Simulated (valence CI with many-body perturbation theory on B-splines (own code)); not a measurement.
The numbers below are computed, except where a source is named.
**A CI+MBPT run for No XII**

The program does CI of the valence electrons with many-body perturbation theory for a frozen closed Dirac-Fock core.

Command, and the settings that its task file holds:

```sh
python run_cv.py task.json out
```

```
atom No  Z=102  mass_number=259  rms_radius_fm=5.8989
core [Rn]
valence 5f5
avg = 1
basis = M
breit = 1
cap = 40000
capref = 1200
cscale = 1
de = 0.0
dress = 1
eps = 2e-08
extrap = 1
h = 0.27
hh = 1
l2 = 3
lcore = 6
maxit = 60
n2 = 5
natural = 1
nlev = 45
nno = [4, 4, 4, 5, 3, 2]
nroot = 26
nsp = [3, 3, 3, 2, 1, 0]
pt2 = 1
qed = 1
rpa = 1
s1 = 1
s2 = 1
s3 = 1
screen = 1
tol = 2e-05
whole = 1
```

(1) What became of the run, and why?

Results:

(1) It gave no result: the closed core is not stable at this nuclear charge, since an empty shell has fallen to the level of a core shell. The program said: "the closed core is unstable against excitation".

Timing: the calculation behind this lasted 5.9 s of wall time on one thread of Intel Xeon at 2.3 GHz. The host was shared, so the time is rough.
